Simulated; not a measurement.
A set of 12 reactions (hydrogenolysis), with CCSD(T)/CBS values in kJ/mol:

| reaction | ΔE |
| --- | --- |
| `[NH2][GeH2][F]` + H₂ → `[F][GeH3]` + NH₃ | 5.6 |
| `CCC(=O)OC` + H₂ → `CCC=O` + CH₃OH | 29.5 |
| `N=C[SiH2][SeH]` + H₂ → `[SiH3][SeH]` + `C=N` | -26.0 |
| `[CH3][In]([F])[Cl]` + H₂ → `[F][InH][Cl]` + CH₄ | -28.7 |
| `N[SiH2][NH][GeH2][NH2]` + H₂ → `[NH2][GeH3]` + `N[SiH2]N` | 10.8 |
| `N[SiH]([SiH3])CCl` + H₂ → `N[SiH2][SiH3]` + `CCl` | -19.2 |
| `CBC(C)F` + H₂ → `CBCF` + CH₄ | -54.4 |
| `ClB(Cl)Cl` + H₂ → `ClBCl` + HCl | 52.6 |
| `[CH3][GaH][CH]=O` + H₂ → `[CH3][GaH2]` + `C=O` | -36.8 |
| `[CH3][SbH][CH2]N` + H₂ → `[CH3][SbH][CH3]` + NH₃ | -109.1 |
| `O=C(O)C[SiH2]F` + H₂ → `CC(=O)O` + `F[SiH3]` | -17.1 |
| `FC([SiH3])[SeH]` + H₂ → H₂Se + `FC[SiH3]` | -51.4 |

Isolated molecules relaxed with PBE0-D4/def2-TZVP; ΔE leaves out vibrations. CCSD(T)/CBS adds triple-zeta CCSD(T) − MP2 to the extrapolated MP2 energy (def2 sets, frozen cores). Small cases extrapolate CCSD(T) itself. DFT in def2-TZVPP. Elements past krypton have def2 core potentials. For Ga, Ge, In, Sb, Se outer-core shells are correlated without core-valence functions, which leaves a few kJ/mol of doubt a bond. Scalar relativity is left out up to krypton. Each species was taken in one conformer, which may not be the lowest.

Problem. Give the mean, mean absolute and largest difference (level minus CCSD(T)/CBS, kJ/mol) for: PBE-D4, r2SCAN-D4, PBE0-D4, ωB97X-V, ωB97M-V, r2SCAN, PBE0, HF/def2-TZVPP, MP2/def2-TZVPP, CCSD/def2-TZVPP, HF/def2-QZVPP, SCS-MP2/def2-QZVPP, MP2/CBS(def2), CCSD/CBS(def2). (Estimate.)

Solution. Computed: 
```csv
level,mean,mean absolute,largest
PBE-D4,3.7,5.5,12.5
r2SCAN-D4,2.7,4.4,16.3
PBE0-D4,-1.5,3.7,-7.7
ωB97X-V,-2.4,4.0,-8.8
ωB97M-V,-1.3,3.0,-7.4
r2SCAN,1.0,4.1,14.4
PBE0,-6.9,6.9,-15.8
HF/def2-TZVPP,-25.4,25.4,-37.3
MP2/def2-TZVPP,4.3,4.3,8.1
CCSD/def2-TZVPP,-7.1,7.1,-10.8
HF/def2-QZVPP,-25.7,25.7,-37.5
SCS-MP2/def2-QZVPP,-1.1,2.0,-3.8
MP2/CBS(def2),5.8,5.8,10.3
CCSD/CBS(def2),-5.5,5.5,-7.7
```

The largest T1 diagnostic in the set is 0.015, for `C=O` (customary mark 0.02).

CCSD(T)/CBS is a level of theory with its own doubt, and the functionals carry their triple-zeta basis error, so these figures describe this set and don't rank the functionals.

Wall-clock times of runs on species here (2 to 14 atoms): PBE-D4/def2-TZVPP single point (35 runs), 0.1 to 6.5 s each on 2 to 4 threads, plus one NVIDIA H100 GPU for one of the runs; B97M-V/def2-TZVPP single point (28 runs), 0.15 to 16 s each on 2 to 4 threads; PBE0-D4/def2-TZVP relaxation (35 runs), 0.15 s to 4.2 min each on 2 to 4 threads, plus one NVIDIA H100 GPU for 2 of the runs; PBE0-D4/def2-TZVP vibrational analysis (27 runs), 0.15 s to 3.1 min each on 2 to 4 threads, plus one NVIDIA H100 GPU for one of the runs. They ran on various AMD EPYC, Arm Neoverse and Intel Xeon processors (where recorded). Some hosts and some GPUs were shared, and the program was a development build.
